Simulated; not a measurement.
Species: Fm LXXVIII. Configuration: [Ar] 3d5 (the NIST ground configuration).

All-electron calculation, scalar-relativistic Kohn-Sham, PBEsol, spin-polarised, spherical densities, finite nucleus; open shells are filled with parallel spins first (spin-orbit coupling, left out, can overturn this in heavy ions); Fermi nuclear charge, rms radius 5.89 fm (estimated from 0.836 A^(1/3) + 0.57 fm). Program: a radial shooting solver on a logarithmic mesh with Libxc functionals.

Energy parts (eV):
total: -759067.45
kinetic: 962404.44
electron-nucleus: -1796088.01
Hartree: 82910.21
exchange-correlation: -8294.10

Orbitals (lengths in bohr, moments of r in powers of bohr; r(90%) holds 90 % of the orbital's charge):
orbital  occ.  eigenvalue (eV)  r(90%)  <1/r>      <r^2>
1s up       1        -148812.9  0.0225  143.7  0.0002050
1s down     1        -148812.3  0.0225  143.7  0.0002050
2s up       1        -33706.45  0.0786  34.08   0.003001
2s down     1        -33674.19  0.0785  34.11   0.002997
2p up       3        -28315.84  0.0783  27.03   0.002807
2p down     3        -28286.70  0.0783  27.06   0.002802
3s up       1        -12753.93   0.184  12.97    0.01805
3s down     1        -12710.49   0.184  12.94    0.01810
3p up       3        -11240.13   0.193  11.02    0.01953
3p down     3        -11198.92   0.194  10.99    0.01960
3d up       5        -10227.56   0.179  10.11    0.01585
3d down     0        -10176.07   0.179  10.10    0.01592

The highest occupied level is 3d up at -10227.6 eV. The density falls to 0.001 e/bohr^3 at r = 0.44 bohr.

Cost: the calculation behind this took 0.13 s (wall time) on one thread (processor not recorded).
